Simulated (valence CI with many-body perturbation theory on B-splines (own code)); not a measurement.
Rn⁴⁵⁺: what each term of the Hamiltonian does

Calculated by valence CI with perturbative core correlation (CI+MBPT): five valence electrons over a frozen Dirac-Fock core [Kr], a basis of 7 s, 7 p, 8 d, 6 f, 4 g, 1 h functions for each j, with the one-electron correlation potential Σ1 (screened to all orders), the two-electron term Σ2, the three-electron term Σ3, Breit, model QED; selected single and double excitations, second order for the rest (own B-spline code, finite nucleus).

The last digits are not significant, and no measured levels were compared; by estimate large intervals hold to a few tenths of a per cent, small ones and those within an open d or f shell to about a per cent. The list stops below the first excitations out of the core. Only levels of the ground parity were solved; by the run's estimate the other parity begins above the list, which can be wrong where configurations are misplaced.

Each rung adds one term. CI alone is the Dirac-Coulomb CI over the frozen core; QED comes last and gives the full result, which names the levels. Energies are above (4d3/2^4 4d5/2) J=5/2 on the same rung, in cm⁻¹.

Levels are named by their leading jj configuration (3d3/2^4 stands for four electrons in 3d with j = 3/2), which in mixed levels can hold well under half, so a name can repeat and another be missing. Letters in brackets count levels of one name in rising energy.

```
                      Level  CI alone     Σ1     Σ2     Σ3   Breit    QED    Full
(4d3/2^3 4d5/2^2) J=5/2 [a]    271570  +1136  +1892  +1099   -5609   +808  270896
(4d3/2^3 4d5/2^2) J=7/2 [a]    321121  +1142   -525    -87   -6394   +799  316055
(4d3/2^3 4d5/2^2) J=3/2 [a]    324970  +1134  +1013   -385   -5360   +803  322174
   (4d3/2^3 4d5/2^2) J=11/2    334371  +1164  -2158   -224   -8289   +802  325666
    (4d3/2^3 4d5/2^2) J=9/2    351523  +1169  -2154   -468   -7241   +808  343637
(4d3/2^3 4d5/2^2) J=5/2 [b]    363493  +1171  -1293   -666   -6441   +814  357079
    (4d3/2^3 4d5/2^2) J=1/2    376077  +1195   -438   -942   -5803   +834  370924
(4d3/2^3 4d5/2^2) J=7/2 [b]    382004  +1171  -2616  -1591   -6545   +805  373227
(4d3/2^3 4d5/2^2) J=3/2 [b]    445109  +1205   +505  -2040   -5466   +842  440155
(4d3/2^2 4d5/2^3) J=5/2 [a]    586019  +2243  +3260   +598  -11071  +1596  582644
(4d3/2^2 4d5/2^3) J=7/2 [a]    624714  +2283   +689    -77  -12105  +1609  617114
   (4d3/2^2 4d5/2^3) J=11/2    634009  +2304  -1033    -70  -13806  +1610  623015
(4d3/2^2 4d5/2^3) J=9/2 [a]    638547  +2289   -387   -332  -13054  +1607  628671
(4d3/2^2 4d5/2^3) J=1/2 [a]    649359  +2290  +1064   -575  -10963  +1612  642787
   (4d3/2^2 4d5/2^3) J=13/2    660946  +2325  -2795   -591  -15305  +1609  646190
(4d3/2^2 4d5/2^3) J=3/2 [a]    655110  +2266  +4145   -919  -11116  +1614  651101
(4d3/2^2 4d5/2^3) J=5/2 [b]    663016  +2289   +354   -964  -11946  +1609  654359
(4d3/2^2 4d5/2^3) J=9/2 [b]    687016  +2287  +1367  -1262  -12799  +1613  678223
(4d3/2^2 4d5/2^3) J=7/2 [b]    698372  +2312  -1783  -1703  -13014  +1611  685795
```

The middle columns are the shifts that each term adds.

Problem. How does the ionisation energy move along the ladder, and which term matters most?

Solution. CI alone 2353.3, + Σ1 2356.1, + Σ2 2359.7, + Σ3 2359.8, + Breit 2358.7, + QED 2358.8 eV. The largest step is Σ2, 3.7 eV. NIST lists 2357 ± 4 eV (theoretical).

Run time: the calculation behind this took 4.1 min (wall time) on one thread of Arm Neoverse V1. The host was shared with other jobs.
